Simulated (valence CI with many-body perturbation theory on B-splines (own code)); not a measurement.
E1 transitions of No⁸⁹⁺

Method: configuration interaction combined with many-body perturbation theory (CI+MBPT): three valence electrons over a frozen Dirac-Fock core [Ne], a basis of 11 s, 11 p, 10 d, 8 f, 5 g, 2 h functions for each j, with the one-electron correlation potential Σ1, the two-electron term Σ2, the three-electron term Σ3, Breit, model QED; selected CI, second order for the rest, scaled by the run's own slope (own B-spline code, finite nucleus).

No measured spectrum was set against this ion. As an estimate, large intervals hold to a few tenths of a per cent, small ones and those within an open d or f shell to about a per cent.

Lines 201 to 250 of 560 in falling wavelength, among levels below 7999.3 eV, chosen from the strongest by gf and those to the six lowest levels. Wavelengths and rates use the calculated energies. Electric multipoles are in the length gauge with retardation, E1 and E2 with the static RPA response of the core. Weak lines are less certain than strong ones. Lines between different terms over intervals too small for the method are left out, as are lines whose strength nearly cancels. The highest levels of a list are the least certain.

Levels are named by their leading jj configuration (3d3/2^4 stands for four electrons in 3d with j = 3/2), which in mixed levels can hold well under half, so a name can repeat and another be missing. Letters in brackets count levels of one name in rising energy.

```csv
λ vac (Å),Upper,Lower,A (s⁻¹),S (a.u.)
6.018,(3s 3p3/2^2) J=5/2,(3s^2 3p3/2) J=3/2,1.57e+13,1.01e-02
6.018,(3p1/2 3p3/2^2) J=3/2,(3s 3p1/2 3p3/2) J=1/2,2.02e+13,8.68e-03
6.014,(3p3/2 3d5/2^2) J=9/2,(3s 3d5/2^2) J=7/2,1.69e+13,1.81e-02
6.013,(3p3/2^2 3d3/2) J=3/2 [a],(3s 3p3/2 3d3/2) J=3/2 [b],1.25e+13,5.36e-03
6.009,(3p3/2 3d3/2 3d5/2) J=11/2,(3s 3d3/2 3d5/2) J=9/2,6.93e+13,8.90e-02
6.008,(3p3/2 3d3/2 3d5/2) J=7/2 [b],(3s 3d3/2 3d5/2) J=5/2 [b],3.10e+13,2.65e-02
6.006,(3p3/2 3d3/2 3d5/2) J=7/2 [b],(3s 3d3/2 3d5/2) J=7/2 [b],2.22e+13,1.90e-02
6.006,(3p1/2 3p3/2 3d5/2) J=3/2 [a],(3s 3p1/2 3d5/2) J=3/2,1.68e+13,7.18e-03
6.005,(3p3/2 3d3/2^2) J=7/2,(3s 3d3/2^2) J=5/2,8.05e+13,6.89e-02
6.004,(3p3/2 3d3/2^2) J=5/2,(3s 3d3/2^2) J=5/2,8.56e+12,5.49e-03
5.999,(3p3/2 3d5/2^2) J=5/2 [a],(3s 3d5/2^2) J=5/2,1.77e+13,1.13e-02
5.999,(3s 3p1/2 3d3/2) J=3/2 [a],(3s 3p1/2^2) J=1/2,8.92e+10,3.80e-05
5.997,(3p1/2 3p3/2 3d5/2) J=7/2 [a],(3s 3p1/2 3d5/2) J=7/2,3.70e+12,3.15e-03
5.996,(3s 3p3/2 3d3/2) J=5/2 [a],(3s 3p1/2 3p3/2) J=3/2 [b],9.27e+12,5.92e-03
5.996,(3p3/2^2 3d5/2) J=1/2,(3s 3p3/2 3d5/2) J=1/2,1.03e+13,2.19e-03
5.995,(3p1/2 3p3/2 3d3/2) J=5/2 [b],(3s 3p1/2 3d3/2) J=3/2 [b],2.22e+13,1.42e-02
5.991,(3p3/2 3d5/2^2) J=7/2 [a],(3s 3d5/2^2) J=5/2,3.31e+13,2.81e-02
5.988,(3p3/2 3d3/2 3d5/2) J=5/2 [c],(3s 3d3/2 3d5/2) J=3/2 [b],1.29e+13,8.21e-03
5.987,(3s 3p3/2 3d5/2) J=3/2 [a],(3s^2 3d5/2) J=5/2,5.34e+12,2.26e-03
5.986,(3p1/2 3p3/2 3d5/2) J=5/2 [a],(3s 3p1/2 3d5/2) J=5/2 [b],1.09e+13,6.95e-03
5.984,(3p3/2 3d5/2^2) J=11/2,(3s 3d5/2^2) J=9/2,4.36e+13,5.53e-02
5.981,(3p3/2^2 3d3/2) J=5/2,(3s 3p3/2 3d3/2) J=3/2 [b],5.06e+13,3.21e-02
5.980,(3p1/2 3p3/2 3d5/2) J=9/2,(3s 3p1/2 3d5/2) J=7/2,1.28e+13,1.35e-02
5.976,(3p3/2 3d3/2 3d5/2) J=7/2 [b],(3s 3d3/2 3d5/2) J=9/2,7.89e+12,6.65e-03
5.976,(3p3/2^2 3d3/2) J=1/2,(3s 3p3/2 3d3/2) J=3/2 [b],1.06e+13,2.24e-03
5.975,(3p1/2 3p3/2 3d3/2) J=5/2 [a],(3s 3p1/2 3d3/2) J=5/2,5.99e+12,3.78e-03
5.972,(3p3/2 3d5/2^2) J=3/2 [a],(3s 3d5/2^2) J=1/2,2.40e+13,1.01e-02
5.972,(3p1/2 3d3/2^2) J=5/2,(3p1/2^2 3d3/2) J=3/2,1.11e+13,7.03e-03
5.971,(3p3/2 3d5/2^2) J=1/2,(3s 3d5/2^2) J=3/2,4.61e+13,9.69e-03
5.971,(3d3/2^2 3d5/2) J=5/2 [a],(3p1/2 3d3/2 3d5/2) J=3/2 [b],4.40e+12,2.77e-03
5.971,(3p3/2^2 3d3/2) J=3/2 [b],(3s 3p3/2 3d3/2) J=1/2 [b],5.15e+13,2.17e-02
5.969,(3p3/2 3d3/2 3d5/2) J=3/2 [b],(3s 3d3/2 3d5/2) J=3/2 [b],1.35e+13,5.67e-03
5.968,(3p3/2^2 3d5/2) J=5/2 [a],(3s 3p3/2 3d5/2) J=3/2 [b],3.77e+13,2.37e-02
5.966,(3p3/2 3d3/2 3d5/2) J=7/2 [a],(3s 3d3/2 3d5/2) J=5/2 [a],2.42e+13,2.03e-02
5.965,(3p3/2 3d3/2 3d5/2) J=3/2 [c],(3s 3d3/2 3d5/2) J=1/2,2.65e+13,1.11e-02
5.958,(3p3/2 3d3/2^2) J=3/2 [b],(3s 3d3/2^2) J=1/2,6.03e+13,2.52e-02
5.957,(3p3/2 3d3/2 3d5/2) J=7/2 [c],(3s 3d3/2 3d5/2) J=5/2 [b],1.64e+13,1.37e-02
5.953,(3p3/2 3d3/2 3d5/2) J=5/2 [c],(3s 3d3/2 3d5/2) J=5/2 [b],1.26e+13,7.84e-03
5.947,(3p1/2 3p3/2^2) J=3/2,(3s 3p1/2 3p3/2) J=3/2 [b],4.60e+12,1.91e-03
5.944,(3s 3p3/2 3d3/2) J=3/2 [b],(3s^2 3d3/2) J=3/2,1.76e+13,7.29e-03
5.944,(3p3/2 3d3/2^2) J=5/2,(3p1/2 3p3/2 3d3/2) J=3/2 [b],5.07e+13,3.15e-02
5.943,(3d3/2^2 3d5/2) J=3/2,(3p1/2 3d3/2 3d5/2) J=3/2 [b],2.34e+13,9.70e-03
5.941,(3p3/2 3d3/2 3d5/2) J=5/2 [a],(3s 3d3/2 3d5/2) J=3/2 [a],2.38e+13,1.48e-02
5.940,(3p3/2 3d3/2 3d5/2) J=5/2 [b],(3s 3d3/2 3d5/2) J=7/2 [a],5.02e+12,3.11e-03
5.940,(3p3/2^2 3d5/2) J=3/2,(3s 3p3/2 3d5/2) J=5/2 [b],2.98e+13,1.23e-02
5.939,(3p3/2 3d3/2^2) J=1/2,(3p1/2 3p3/2 3d3/2) J=3/2 [b],2.75e+13,5.69e-03
5.937,(3p3/2 3d3/2 3d5/2) J=5/2 [b],(3s 3d3/2 3d5/2) J=3/2 [a],8.98e+12,5.56e-03
5.937,(3p3/2 3d3/2 3d5/2) J=1/2 [a],(3s 3d3/2 3d5/2) J=3/2 [a],2.35e+13,4.86e-03
5.935,(3p3/2 3d3/2 3d5/2) J=9/2 [b],(3s 3d3/2 3d5/2) J=7/2 [b],4.26e+13,4.40e-02
5.935,(3p1/2 3p3/2 3d5/2) J=5/2 [b],(3s 3p1/2 3d5/2) J=3/2,8.93e+12,5.53e-03
```

The run behind this took 52 s of wall time on one thread of Intel Xeon Platinum 8559C (Emerald Rapids). The host was shared, so the time is rough.
